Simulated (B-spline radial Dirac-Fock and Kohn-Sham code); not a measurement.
Magnetic form factor of the 4d shell of Rf⁶²⁺

System: rutherfordium as Rf⁶²⁺, [Kr] 4d6 (predicted ground configuration).

Model: configuration-average Dirac-Fock orbitals. Program: an atomic code on a B-spline grid. ⟨j_K⟩ is the integral of the 4d radial density with the spherical Bessel function j_K(4πsr), s = sin θ/λ.

```csv
s (Å⁻¹),⟨j0⟩,⟨j2⟩,⟨j4⟩
0,1.0000,0.0000,0.0000
0.05,0.9986,0.0006,0.0000
0.1,0.9942,0.0023,0.0000
0.15,0.9871,0.0052,0.0000
0.2,0.9771,0.0091,0.0000
0.25,0.9644,0.0141,0.0001
0.3,0.9491,0.0201,0.0001
0.35,0.9313,0.0271,0.0003
0.4,0.9112,0.0349,0.0005
0.45,0.8888,0.0435,0.0007
0.5,0.8643,0.0528,0.0011
0.6,0.8098,0.0731,0.0022
0.7,0.7493,0.0949,0.0039
0.8,0.6844,0.1174,0.0063
0.9,0.6166,0.1398,0.0096
1,0.5477,0.1612,0.0138
1.1,0.4792,0.1808,0.0190
1.2,0.4125,0.1981,0.0252
1.4,0.2892,0.2235,0.0401
1.6,0.1854,0.2350,0.0577
```

Radial moments of the shell: ⟨r²⟩ = 0.07843, ⟨r⁴⟩ = 0.008978, ⟨r⁶⟩ = 0.001341 in powers of bohr.

Values without a named source are computed, but for edge energies of neutral atoms, which are taken from tables.
